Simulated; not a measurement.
Start from `C[C](=O)[GaH2]` and change one atom or group to get `C[C](=O)[SnH3]`.

PBE0-D4/def2-TZVP geometries, multiplicity 1.

Elements past krypton have def2 core potentials. Scalar relativity is left out up to krypton.

| property | `C[C](=O)[GaH2]` |
| --- | --- |
| HOMO energy (PBE/def2-TZVPP) / eV | -5.36 |
| HOMO energy (ωB97M-V/def2-TZVPP) / eV | -8.82 |
| size of the dipole moment (B3LYP/def2-TZVPP) / D | 2.70 |
| size of the dipole moment (PBE/def2-TZVPP) / D | 2.54 |
| HOMO energy (B3LYP/def2-TZVPP) / eV | -6.42 |
| LUMO energy (ωB97M-V/def2-TZVPP) / eV | 0.26 |

Question: Give the same properties after the change, and the shifts. (An estimate is asked.)

Answer: Computed: 
```csv
property,`C[C](=O)[SnH3]`,shift
HOMO energy (PBE/def2-TZVPP) / eV,-5.42,-0.06
HOMO energy (ωB97M-V/def2-TZVPP) / eV,-8.86,-0.04
size of the dipole moment (B3LYP/def2-TZVPP) / D,2.31,-0.39
size of the dipole moment (PBE/def2-TZVPP) / D,2.18,-0.36
HOMO energy (B3LYP/def2-TZVPP) / eV,-6.50,-0.08
LUMO energy (ωB97M-V/def2-TZVPP) / eV,1.19,0.93
```

With PBE0 the HOMO falls by 0.09 eV and the LUMO rises by 0.37 eV, so the gap widens by about 0.46 eV. PBE moves the HOMO by -0.06 eV and ωB97M-V by -0.04 eV. Dipoles are sizes alone; their direction can turn.

B3LYP here is the variant with VWN-RPA as its local correlation; programs differ in this.

Positive LUMOs are unbound, so they and the gaps depend on the basis.

Wall times of runs on species here (9 to 10 atoms): PBE0-D4/def2-TZVPP single point (2 runs), 2.7 to 3.8 s each on 2 to 4 threads; B97M-V/def2-TZVPP single point, 13 s on 2 threads; PBE0-D4/def2-TZVP relaxation (2 runs), 1.7 to 1.8 min each on 2 to 4 threads; PBE0-D4/def2-TZVP vibrational analysis, 2.6 min on 2 threads. They ran on Arm Neoverse V1 or Arm Neoverse V2. The hosts were shared, and the program was a development build.
